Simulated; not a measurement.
Total energies of Fe tetrafluorophthalocyanine (C32H12F4FeN8) from the program at PBE0-D4/def2-SVP, gas phase (1 Eh = 27.2114 eV = 2625.5 kJ/mol). The reference geometry is relaxed at PBE-D4/def2-SVP.

```json
{"state": "charge 0 triplet", "geometry": "reference", "energy (Eh)": "-3323.89220"}
{"state": "charge 1 quartet", "geometry": "reference", "energy (Eh)": "-3323.64992"}
{"state": "charge 0 quintet", "geometry": "relaxed at PBE-D4/def2-SVP", "energy (Eh)": "-3323.84827"}
{"state": "free F atom (doublet)", "geometry": "–", "energy (Eh)": "-99.54906"}
{"state": "free C atom (triplet)", "geometry": "–", "energy (Eh)": "-37.76066"}
{"state": "free N atom (quartet)", "geometry": "–", "energy (Eh)": "-54.47898"}
{"state": "free H atom (doublet)", "geometry": "–", "energy (Eh)": "-0.50029"}
{"state": "free Fe atom (quintet)", "geometry": "–", "energy (Eh)": "-1263.25927"}
```

Single mean-field runs in def2-SVP are fitted with def2-universal-jkfit.

Other spin states of the ions weren't run at this level and may lie lower.

Question: Work out the vertical ionisation energy to the quartet.

Answer: E(charge 1 quartet) − E(charge 0 triplet) = -3323.64992 − (-3323.89220) = 0.24228 Eh = 6.59 eV. For comparison, −ε of the highest occupied level of the spin that leaves is 5.63 eV at this level, 0.96 eV less.

Question: Which of the charge 0 states is lowest, and how far above it are the others?

Answer: The triplet. quintet: -3323.84827 − (-3323.89220) = 0.04393 Eh = 115.3 kJ/mol.

Question: What is the binding energy per atom against free atoms?

Answer: Atoms: 4 × (-99.54906) + 32 × (-37.76066) + 8 × (-54.47898) + 12 × (-0.50029) + 1 × (-1263.25927) = -3311.63195 Eh. Binding: -3311.63195 − (-3323.89220) = 12.26025 Eh = 333.62 eV, or 5.85 eV for each of 57 atoms (no zero-point energy, no counterpoise term).

 The singlet lies 1.63 eV above the triplet at this level but is left out (at the level of its geometry, an occupied level 0.34 eV above an empty one).

Run times: 3 timed runs behind this (PBE0-D4/def2-SVP single point; inputs of 57 atoms) took 23 to 34 s of wall time each, on one NVIDIA H100 GPU, with 4 threads of AMD EPYC 7R13. Launch command: `dft run in.yaml --threads 4 --pin off --events-out ev --progress --plain --max-ram 66560MiB --backend cuda --devices 0, --max-vram 37GiB`. The hosts and some GPUs were shared with other jobs. The program was a development build.
